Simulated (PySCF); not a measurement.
# Finite-field polarisability of Hg²⁺ (mercury, charge +2)

[Xe] 4f14 5d10, closed-shell 1S. Calculation: PySCF 2.14, in aug-cc-pwCVDZ-PP with ECP60MDF (6s6p5d3f, 70 functions); scalar relativity through the core potential. Frozen: 5s2 5p6. Energy changes in a uniform field (μhartree):

| axis | F (au) | HF | MP2 | CCSD | CCSD(T) |
| --- | --- | --- | --- | --- | --- |
| x | 0.0054 | -99.756 | -102.165 | -101.777 | -102.453 |
| x | 0.0108 | -399.079 | -408.724 | -407.173 | -409.882 |

(1) Derive α along x at CCSD(T) from the two fields.

(2) And the mean polarisability at each level?

A double-zeta set is small for polarisabilities.

## Answers

(1) With ΔE = −αF²/2 − γF⁴/24, α = −(16 ΔE(F) − ΔE(2F))/(6F²) = 7.027 bohr³.

(2) HF 6.842, MP2 7.007, CCSD 6.980, CCSD(T) 7.027 bohr³.
